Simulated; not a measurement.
Reactions of C3H8S (`CC(C)S`).

Gas-phase electronic energies from the program, PBE0-D4/def2-TZVP geometries. CCSD(T)/CBS is the MP2 limit (def2-TZVPP, def2-QZVPP) plus CCSD(T) − MP2 in def2-TZVPP, frozen cores. This one scheme is used for every species, atoms too. DFT in def2-TZVPP. No spin–orbit coupling; open shells (•) take unrestricted orbitals. Spin–orbit coupling would lower the free atoms: a little for F. For Br outer-core shells are correlated without core-valence functions, so the limit isn't a true one: a few kJ/mol of doubt a bond, and 10 to 20 or more in all where bonds break to atoms. Scalar relativity is left out up to krypton. One conformer a species, not always the lowest.

```
                                                     reaction  r2SCAN-D4 (kcal/mol)  CCSD/CBS(def2) (kcal/mol)
                            `CC(C)S` + F• → `CC(C)[S]`• + H–F                 -47.5                      -48.1
`CC(C)S` + `O[SiH](Br)O[SiH3]` → `CO[SiH](Br)O[SiH3]` + `CCS`                  14.2                       14.7
                              `CC(C)S` + H–F → `CC(F)S` + CH₄                   2.9                        7.6
                  `CC(C)S` + `C=C(O)Cl` → `C=C(Cl)OC` + `CCS`                  11.4                       12.1
                                  `CC(C)S` + H₂ → `CCS` + CH₄                 -15.0                      -15.4
                    `CC(C)S` + `[SiH3]`• → `CC(C)[S]`• + SiH₄                  -2.1                       -4.5
                                  `CC(C)S` → H• + `CC(C)[S]`•                  90.0                       92.6
                                            `CC(C)S` → `CCSC`                   2.3                        2.9
                           `CC(C)S` + CH₃SH → `CSC(C)S` + CH₄                  -1.2                        0.3
                             `CC(C)S` + H• → `CC(C)[S]`• + H₂                 -17.5                      -17.5
```

(1) Give the CCSD(T)/CBS values in the same order. (An estimate is asked.)

Largest T1 diagnostic: 0.015, for `[SiH3]`•.

Results:

(1) The program gave: -48.8, 15.1, 7.9, 12.2, -14.2, -3.6, 93.7, 2.9, -0.7, -16.4 kcal/mol.

Wall-clock times of runs on species here (2 to 13 atoms): PBE0-D4/def2-TZVPP single point (16 runs), 0.05 to 14 s each on 2 to 4 threads, plus one NVIDIA H100 GPU for one of the runs; CCSD(T)/def2-QZVPP single point (6 runs), 0.15 to 18 s each on 2 to 4 threads; MP2/def2-QZVPP single point (10 runs), 8.5 to 68 s each on 2 to 4 threads, plus one NVIDIA H100 GPU for one of the runs; PBE0-D4/def2-TZVP vibrational analysis (13 runs), 0.15 s to 4.3 min each on 2 to 4 threads. They ran on various AMD EPYC, Arm Neoverse and Intel Xeon processors (where recorded). Some hosts and some GPUs were shared with other jobs. The program was a development build.
